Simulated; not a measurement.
C2H4AlF3O, SMILES `FC(F)(F)C[O][AlH2]`. Charge 0, multiplicity 1. The structure was optimised at the PBE0-D4/def2-TZVP level. It is one conformer, not always the lowest.

```xyz
11

F     1.697   -1.301    0.172
C     0.471   -1.097   -0.283
F     0.078   -2.175   -0.940
F     0.591   -0.079   -1.231
C    -0.510   -0.625    0.775
O    -0.253    0.696    1.072
Al   -0.063    1.824   -0.235
H    -1.519   -0.795    0.369
H    -0.383   -1.268    1.652
H     1.206    2.757   -0.177
H    -1.313    2.062   -1.175
```

**Question.** What is the dipole moment at r2SCAN/def2-TZVPP? (An estimate is asked.)

**Answer.** The calculation gave: 1.50 D, with components (-0.79, -1.25, 0.26) D in this frame, pointing from negative to positive charge.

**Question.** And with PBE, B3LYP, ωB97M-V? (Best estimate.)

**Answer.** Computed: PBE 1.45 D, B3LYP 1.49 D, ωB97M-V 1.53 D.

**Question.** Give the Mulliken charges with r2SCAN, PBE, ωB97M-V in def2-TZVPP. (Estimate.)

**Answer.** The calculation gave: 
```csv
atom,r2SCAN,PBE,ωB97M-V
F1,-0.15,-0.11,-0.14
C2,0.50,0.40,0.48
F3,-0.15,-0.11,-0.14
F4,-0.18,-0.13,-0.17
C5,0.10,-0.01,-0.05
O6,-0.43,-0.34,-0.39
Al7,0.56,0.42,0.46
H8,0.05,0.07,0.11
H9,0.05,0.08,0.11
H10,-0.16,-0.12,-0.12
H11,-0.18,-0.14,-0.14
```

B3LYP here is the variant with VWN-RPA as its local correlation; programs differ in this.

Wall times of runs on this molecule (11 atoms): PBE0-D4/def2-TZVPP single point, 4.3 s; B97M-V/def2-TZVPP single point, 14 s; wB97M-V/def2-TZVPP single point, 16 s; PBE0-D4/def2-TZVP relaxation, 61 s; PBE0-D4/def2-TZVP vibrational analysis, 4.2 min. They ran on 4 threads of Arm Neoverse V1. The hosts were shared, so the times are rough. The program was a development build.
